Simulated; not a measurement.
Input for the program:
Input:
```yaml
crystal:
  periodic: [false, false, false]
  atoms:
    - {symbol: C, position_ang: [1.13632705, -0.22459938, -0.24900414]}
    - {symbol: N, position_ang: [0.01067356, 0.38315855, -0.09788839]}
    - {symbol: C, position_ang: [-1.14308609, -0.01803587, 0.31099199]}
    - {symbol: H, position_ang: [1.22560615, -1.30013518, -0.36821381]}
    - {symbol: H, position_ang: [2.02550454, 0.37542219, -0.33831834]}
    - {symbol: H, position_ang: [-1.99841828, 0.59691774, 0.08990737]}
    - {symbol: H, position_ang: [-1.28685313, -0.89850310, 0.92991642]}
basis:
  gaussian:
    orbitals: cc-pVDZ
magnetization: {spin_polarized: true, initial_magnetization: 1}
correlation: {method: ccsd_t}
```

Task: Give the T1 diagnostic at the level the program with CCSD(T)/cc-pVDZ.

Result: 0.037

Task: Predict the number of basis functions from CCSD(T)/cc-pVDZ.

Result: 62

Task: What SCF-reference <S^2> does CCSD(T)/cc-pVDZ give?

Result: 0.942

Task: Predict the MP2 correlation energy from CCSD(T)/cc-pVDZ.

Result: -0.3938 Eh

Task: What is the computed coupled-cluster correlation energy (without the perturbative part) (CCSD(T)/cc-pVDZ)?

Result: -0.4408 Eh
